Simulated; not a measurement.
Reactions of C₂H₇Cl₂NSi₂, SMILES `C=C[SiH2]N[SiH](Cl)Cl`.

Isolated molecules relaxed with PBE0-D4/def2-TZVP; ΔE leaves out vibrations. CBS: MP2 limit from def2 TZ/QZ plus the TZ coupled-cluster correction, frozen cores. This one scheme is used for every species, atoms too. DFT in def2-TZVPP. No spin–orbit coupling; open shells (•) take unrestricted orbitals. Spin–orbit coupling would lower the free atoms: a little for C, Cl, Si. Each species was taken in one conformer, which may not be the lowest.

```csv
reaction,CCSD(T)/CBS(def2) (eV)
`C=C[SiH2]N[SiH](Cl)Cl` + H₂O → `O[SiH](Cl)Cl` + `C=C[SiH2]N`,-0.26
`C=C[SiH2]N[SiH](Cl)Cl` → 2 C• + 2 Cl• + 7 H• + N• + 2 Si•,53.39
`C=C[SiH2]N[SiH](Cl)Cl` + `O[SiH3]` → `[SiH3]O[SiH](Cl)Cl` + `C=C[SiH2]N`,?
`C=C[SiH2]N[SiH](Cl)Cl` + `[AlH2][SH]` → `C=C[SiH2][S][AlH2]` + `N[SiH](Cl)Cl`,-0.06
```

Task: Fill in the missing values. (An estimate is asked.)

Result: the program gave: `C=C[SiH2]N[SiH](Cl)Cl` + `O[SiH3]` → `[SiH3]O[SiH](Cl)Cl` + `C=C[SiH2]N`: -0.50 eV.

Largest T1 diagnostic: 0.012, for Si•.

Wall times of runs on species here: PBE0-D4/def2-TZVP vibrational analysis (6 runs), 0.8 s to 5.3 min each. They ran on 2 to 4 threads of AMD EPYC 7R13 (where recorded). Some shared hosts; development build.
